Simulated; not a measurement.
Coupled-cluster diagnostics for Al2N2.

Geometry of the singlet (PBE0-D4/def2-TZVP):

Cartesian coordinates in Å:
```
Al -1.4190 -1.6705 -1.0959
Al 1.4445 1.6539 1.0877
N -0.3580 -0.3929 -0.2595
N 0.3325 0.4094 0.2676
```

Correlated methods freeze 12 core orbitals. The geometry of the singlet was relaxed on an unsound state (restricted singlet whose occupied levels cross empty ones at other levels, untested at these). Another isomer (singlet) lies 0.85 eV lower at PBE0-D4/def2-TZVP; other spin states weren't run for this one.

(1) Estimate the CCSD(T) correlation energy, the shares of MP2 and (T), T1 and the reference's ⟨S²⟩ for: charge 0, singlet, own geometry in def2-TZVPP; and the rough time on 4 threads of INTEL XEON PLATINUM 8581C on a shared host.

Answers

(1) 
```csv
state,basis,correlation (eV),MP2 share (%),(T) share (%),T1,⟨S²⟩ (pure),wall time,remarks
"charge 0, singlet, own geometry",def2-TZVPP,-14.976,91.0,5.4,0.024,0.00 (0.00),9 s,"large T1 (0.024), restricted SCF unstable"
```
Customary marks for T1 are 0.02 (closed shells), 0.045 (open shells) and about 0.05 (3d metals). T1 exceeds 0.02 in 1 of 1 rows and 0.045 in 0; the higher it lies, the less the single-reference result can be trusted.

Hardware used: 4 threads of Intel Xeon Platinum 8581C. The machine was shared, and the program was a development build.
